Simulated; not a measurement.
# Nudged elastic band run: ClFH6Si2

input.yaml

```yaml
crystal:
  periodic: [false, false, false]
  atoms:
    - { symbol: Si, position_ang: [0.457389, -0.066165, -0.029584] }
    - { symbol: Cl, position_ang: [1.203165, 0.069982, 1.869257] }
    - { symbol: H, position_ang: [1.594714, 0.000234, -1.001702] }
    - { symbol: H, position_ang: [-0.571814, 1.003751, -0.236738] }
    - { symbol: F, position_ang: [-0.26351, -1.501447, -0.202089] }
    - { symbol: Si, position_ang: [-2.972768, 0.074336, 1.248977] }
    - { symbol: H, position_ang: [-2.758318, -0.742153, 0.00451] }
    - { symbol: H, position_ang: [-4.062353, -0.54136, 2.085076] }
    - { symbol: H, position_ang: [-3.36372, 1.477657, 0.870359] }
    - { symbol: H, position_ang: [-1.690386, 0.119166, 2.042935] }
basis:
  gaussian: { orbitals: def2-SVP }
hamiltonian:
  xc: lda
neb:
  order_check: false
  images: 7
  f_tol: 0.05
  max_iterations: 60
  final_atoms:
    - { symbol: Si, position_ang: [-0.34610999, -0.1723647, -0.31992814] }
    - { symbol: Cl, position_ang: [-0.00080427, 1.03093232, 2.57045533] }
    - { symbol: H, position_ang: [0.57646355, -1.10221085, 0.41769163] }
    - { symbol: H, position_ang: [0.2394109, 1.20407007, -0.44462052] }
    - { symbol: F, position_ang: [-0.53934647, -0.76675878, -1.82708222] }
    - { symbol: Si, position_ang: [-2.46794843, -0.12876098, 0.67324876] }
    - { symbol: H, position_ang: [-3.45430606, -1.0083701, -0.0509252] }
    - { symbol: H, position_ang: [-2.36913283, -0.67006781, 2.09307145] }
    - { symbol: H, position_ang: [-3.02768962, 1.26519277, 0.78418482] }
    - { symbol: H, position_ang: [-1.03813778, 0.24233906, 2.75490509] }
  initial_path:
    images:
      - { positions_ang: [[0.457389, -0.066165, -0.029584], [1.203165, 0.069982, 1.869257], [1.594714, 0.000234, -1.001702], [-0.571814, 1.003751, -0.236738], [-0.26351, -1.501447, -0.202089], [-2.972768, 0.074336, 1.248977], [-2.758318, -0.742153, 0.00451], [-4.062353, -0.54136, 2.085076], [-3.36372, 1.477657, 0.870359], [-1.690386, 0.119166, 2.042935]] }
      - { positions_ang: [[0.34147738, -0.0522431, -0.02509927], [0.90651873, 0.06591768, 2.01879739], [1.5375317, -0.00372261, -0.87891087], [-0.60514702, 1.04385999, -0.30805641], [-0.38579185, -1.45738408, -0.27667203], [-2.82712613, 0.05503085, 1.13798764], [-2.86388896, -0.7912206, 0.0059618], [-3.65328888, -0.50749146, 2.11576015], [-3.25955923, 1.44325773, 0.82045196], [-1.61832676, 0.09799659, 2.04078064]] }
      - { positions_ang: [[0.22556576, -0.03832121, -0.02061454], [0.60987246, 0.06185336, 2.16833778], [1.4803494, -0.00767922, -0.75611974], [-0.63848003, 1.08396899, -0.37937481], [-0.50807371, -1.41332116, -0.35125506], [-2.68148425, 0.03572569, 1.02699827], [-2.96945991, -0.84028819, 0.00741359], [-3.24422475, -0.47362291, 2.14644431], [-3.15539845, 1.40885847, 0.77054491], [-1.54626752, 0.07682719, 2.03862629]] }
      - { positions_ang: [[0.10965414, -0.02439931, -0.01612981], [0.31322619, 0.05778904, 2.31787818], [1.4231671, -0.01163583, -0.63332861], [-0.67181305, 1.12407798, -0.45069322], [-0.63035556, -1.36925824, -0.4258381], [-2.53584238, 0.01642054, 0.91600891], [-3.07503087, -0.88935579, 0.00886539], [-2.83516063, -0.43975437, 2.17712846], [-3.05123768, 1.3744592, 0.72063787], [-1.47420828, 0.05565778, 2.03647193]] }
      - { positions_ang: [[-0.00625747, -0.01047741, -0.01164507], [0.01657991, 0.05372472, 2.46741857], [1.36598481, -0.01559244, -0.51053748], [-0.70514607, 1.16418697, -0.52201162], [-0.75263741, -1.32519532, -0.50042113], [-2.39020051, -0.00288462, 0.80501954], [-3.18060182, -0.93842338, 0.01031719], [-2.4260965, -0.40588582, 2.20781262], [-2.94707691, 1.34005993, 0.67073082], [-1.40214904, 0.03448837, 2.03431758]] }
      - { positions_ang: [[-0.0912206, -0.05094923, -0.08871584], [0.01223387, 0.29802662, 2.49317776], [1.16860449, -0.28724704, -0.27848021], [-0.46900682, 1.17415775, -0.50266385], [-0.69931468, -1.18558618, -0.8320864], [-2.40963749, -0.03435371, 0.77207685], [-3.24902788, -0.95591006, -0.00499341], [-2.41185559, -0.47193132, 2.17912733], [-2.96723008, 1.32134314, 0.69909432], [-1.31114622, 0.08645105, 2.21446446]] }
      - { positions_ang: [[-0.17618373, -0.09142105, -0.16578661], [0.00788782, 0.54232852, 2.51893695], [0.97122418, -0.55890165, -0.04642293], [-0.23286758, 1.18412852, -0.48331607], [-0.64599194, -1.04597705, -1.16375168], [-2.42907447, -0.0658228, 0.73913415], [-3.31745394, -0.97339674, -0.02030401], [-2.39761467, -0.53797682, 2.15044204], [-2.98738326, 1.30262635, 0.72745782], [-1.22014341, 0.13841372, 2.39461133]] }
      - { positions_ang: [[-0.26114686, -0.13189288, -0.24285737], [0.00354177, 0.78663042, 2.54469614], [0.77384386, -0.83055625, 0.18563435], [0.00327166, 1.19409929, -0.4639683], [-0.59266921, -0.90636791, -1.49541695], [-2.44851145, -0.09729189, 0.70619145], [-3.38588, -0.99088342, -0.03561461], [-2.38337375, -0.60402232, 2.12175674], [-3.00753644, 1.28390956, 0.75582132], [-1.12914059, 0.19037639, 2.57475821]] }
      - { positions_ang: [[-0.34610999, -0.1723647, -0.31992814], [-0.00080427, 1.03093232, 2.57045533], [0.57646355, -1.10221085, 0.41769163], [0.2394109, 1.20407007, -0.44462052], [-0.53934647, -0.76675878, -1.82708222], [-2.46794843, -0.12876098, 0.67324876], [-3.45430606, -1.0083701, -0.0509252], [-2.36913283, -0.67006781, 2.09307145], [-3.02768962, 1.26519277, 0.78418482], [-1.03813778, 0.24233906, 2.75490509]] }
```

Command:

```bash
$ dft run input.yaml --threads 2 --pin off --max-ram 3072MiB --backend cpu --events-out ev --progress --plain --runs-dir out
```

Output, in part (warnings, iteration lines, the closing report on the highest movable image, with atoms numbered from 0):

```
NEB end point (image 0): max|allowed force component| = 2.418e-2 eV/Å (the criterion of neb.relax_end_points is 1.000e-2)
NEB end point (image 8): max|allowed force component| = 1.462e-2 eV/Å (the criterion of neb.relax_end_points is 1.000e-2)
NEB iter   1: max|band force component| = 7.891e0 eV/Å  barrier→ = 4.6369 eV  barrier← = 3.7975 eV  Δτ_max = 0.2000 Å  (224 SCF iters)
NEB iter   2: max|band force component| = 3.375e0 eV/Å  barrier→ = 3.1250 eV  barrier← = 2.2856 eV  Δτ_max = 0.2000 Å  (216 SCF iters)
NEB iter   3: max|band force component| = 1.322e0 eV/Å  barrier→ = 2.6071 eV  barrier← = 1.7677 eV  Δτ_max = 0.2000 Å  (196 SCF iters)
NEB iter   4: max|band force component| = 9.343e-1 eV/Å  barrier→ = 2.4609 eV  barrier← = 1.6215 eV  Δτ_max = 0.1973 Å  (188 SCF iters)
NEB iter   5: max|band force component| = 6.751e-1 eV/Å  barrier→ = 2.3438 eV  barrier← = 1.5044 eV  Δτ_max = 0.2000 Å  (190 SCF iters)
NEB iter   6: max|band force component| = 8.247e-1 eV/Å  barrier→ = 2.1809 eV  barrier← = 1.3415 eV  Δτ_max = 0.1007 Å  (202 SCF iters)
NEB iter   7: max|band force component| = 8.618e-1 eV/Å  barrier→ = 2.1646 eV  barrier← = 1.3252 eV  Δτ_max = 0.0505 Å  (192 SCF iters)
NEB iter   8: max|band force component| = 5.905e-1 eV/Å  barrier→ = 2.1349 eV  barrier← = 1.2955 eV  Δτ_max = 0.0503 Å  (191 SCF iters)
NEB iter   9: max|band force component| = 4.049e-1 eV/Å  barrier→ = 2.0960 eV  barrier← = 1.2567 eV  CI = image 4  Δτ_max = 0.0503 Å  (190 SCF iters)
NEB iter  10: max|band force component| = 3.810e-1 eV/Å  barrier→ = 2.0743 eV  barrier← = 1.2349 eV  CI = image 4  Δτ_max = 0.0999 Å  (188 SCF iters)
NEB iter  11: max|band force component| = 3.833e-1 eV/Å  barrier→ = 2.0244 eV  barrier← = 1.1850 eV  CI = image 4  Δτ_max = 0.1999 Å  (191 SCF iters)
NEB iter  12: max|band force component| = 3.551e-1 eV/Å  barrier→ = 1.9399 eV  barrier← = 1.1005 eV  CI = image 4  Δτ_max = 0.2000 Å  (196 SCF iters)
NEB iter  13: max|band force component| = 3.755e-1 eV/Å  barrier→ = 1.8721 eV  barrier← = 1.0327 eV  CI = image 4  Δτ_max = 0.2000 Å  (193 SCF iters)
NEB iter  14: max|band force component| = 4.857e-1 eV/Å  barrier→ = 1.8238 eV  barrier← = 0.9844 eV  CI = image 4  Δτ_max = 0.1001 Å  (192 SCF iters)
NEB iter  15: max|band force component| = 4.430e-1 eV/Å  barrier→ = 1.8107 eV  barrier← = 0.9713 eV  CI = image 4  Δτ_max = 0.0987 Å  (186 SCF iters)
NEB iter  16: max|band force component| = 2.662e-1 eV/Å  barrier→ = 1.8032 eV  barrier← = 0.9638 eV  CI = image 4  Δτ_max = 0.0990 Å  (187 SCF iters)
NEB iter  17: max|band force component| = 1.938e-1 eV/Å  barrier→ = 1.7973 eV  barrier← = 0.9579 eV  CI = image 4  Δτ_max = 0.0997 Å  (188 SCF iters)
NEB iter  18: max|band force component| = 1.308e-1 eV/Å  barrier→ = 1.7888 eV  barrier← = 0.9495 eV  CI = image 4  Δτ_max = 0.0989 Å  (188 SCF iters)
NEB iter  19: max|band force component| = 8.462e-2 eV/Å  barrier→ = 1.7843 eV  barrier← = 0.9449 eV  CI = image 4  Δτ_max = 0.1009 Å  (187 SCF iters)
NEB iter  20: max|band force component| = 1.078e-1 eV/Å  barrier→ = 1.7828 eV  barrier← = 0.9435 eV  CI = image 4  Δτ_max = 0.0502 Å  (186 SCF iters)
NEB iter  21: max|band force component| = 1.068e-1 eV/Å  barrier→ = 1.7823 eV  barrier← = 0.9430 eV  CI = image 4  Δτ_max = 0.0434 Å  (186 SCF iters)
NEB iter  22: max|band force component| = 7.716e-2 eV/Å  barrier→ = 1.7820 eV  barrier← = 0.9427 eV  CI = image 4  Δτ_max = 0.0501 Å  (179 SCF iters)
NEB iter  23: max|band force component| = 4.691e-2 eV/Å  barrier→ = 1.7819 eV  barrier← = 0.9426 eV  CI = image 4  Δτ_max = 0.0000 Å  (354 SCF iters)
Total energy: -30958.79968354 eV, -1137.7149037418 hartree
Atom 0 at    -0.200778     0.129356     0.066151 Å, force    -0.010972    -0.011700    -0.046899 eV/Å
Atom 1 at     0.514721     0.550094     2.363485 Å, force     0.007741     0.003640     0.018266 eV/Å
Atom 2 at     0.727268    -1.036905     0.067463 Å, force     0.000370     0.001688     0.003944 eV/Å
Atom 3 at     0.176325     1.539515    -0.235363 Å, force    -0.000970    -0.003036     0.000111 eV/Å
Atom 4 at    -1.163204    -0.234300    -1.243889 Å, force     0.013993     0.010661     0.019914 eV/Å
Atom 5 at    -2.559317    -0.242717     0.967300 Å, force     0.003614     0.004389     0.015841 eV/Å
Atom 6 at    -2.769834    -1.634969     0.457925 Å, force     0.000193    -0.002393    -0.001120 eV/Å
Atom 7 at    -2.953362    -0.147314     2.419728 Å, force     0.001701    -0.000882    -0.005616 eV/Å
Atom 8 at    -3.246833     0.822644     0.170241 Å, force    -0.000942    -0.000221    -0.000963 eV/Å
Atom 9 at    -0.952588     0.148596     1.617960 Å, force    -0.014727    -0.002147    -0.003477 eV/Å
Dipole moment:    -0.294868    -0.072121    -0.104142 e Å
```

It converged. A structure lower than the first end lies on the path between it and the top, so the climb from that side starts below the end, which may itself be a saddle point or a shallow side well. Neighbouring images differ by up to 1.3 eV, so the band resolves the path poorly. A vibrational analysis at the climbing image gives one clearly imaginary mode, 564i cm⁻¹: a first-order saddle point. The orbitals stay closed-shell, which can raise the energy where a bond breaks towards radicals; this wasn't checked here.

Final band (atoms are numbered from 1 in the order of the input):

```json
{"image": "0", "path coordinate (Å)": "0.00", "energy (eV)": "0.00", "Si1–Cl2 (Å)": "2.04", "Si6–H10 (Å)": "1.51", "Si1–Si6 (Å)": "3.66"}
{"image": "1", "path coordinate (Å)": "1.58", "energy (eV)": "-0.02", "Si1–Cl2 (Å)": "2.04", "Si6–H10 (Å)": "1.51", "Si1–Si6 (Å)": "3.71"}
{"image": "2", "path coordinate (Å)": "3.17", "energy (eV)": "-0.02", "Si1–Cl2 (Å)": "2.04", "Si6–H10 (Å)": "1.50", "Si1–Si6 (Å)": "4.05"}
{"image": "3", "path coordinate (Å)": "4.75", "energy (eV)": "0.48", "Si1–Cl2 (Å)": "2.07", "Si6–H10 (Å)": "1.49", "Si1–Si6 (Å)": "3.49"}
{"image": "4", "path coordinate (Å)": "6.33", "energy (eV)": "1.78", "Si1–Cl2 (Å)": "2.44", "Si6–H10 (Å)": "1.78", "Si1–Si6 (Å)": "2.55"}
{"image": "5", "path coordinate (Å)": "7.16", "energy (eV)": "1.12", "Si1–Cl2 (Å)": "2.93", "Si6–H10 (Å)": "2.21", "Si1–Si6 (Å)": "2.36"}
{"image": "6", "path coordinate (Å)": "7.98", "energy (eV)": "0.87", "Si1–Cl2 (Å)": "3.14", "Si6–H10 (Å)": "2.55", "Si1–Si6 (Å)": "2.34"}
{"image": "7", "path coordinate (Å)": "8.81", "energy (eV)": "0.85", "Si1–Cl2 (Å)": "3.16", "Si6–H10 (Å)": "2.59", "Si1–Si6 (Å)": "2.34"}
{"image": "8", "path coordinate (Å)": "9.63", "energy (eV)": "0.84", "Si1–Cl2 (Å)": "3.15", "Si6–H10 (Å)": "2.55", "Si1–Si6 (Å)": "2.34"}
```

Run time: 2.8 min on 2 threads of Arm Neoverse V1, on a shared host, peak memory 0.13 GiB.
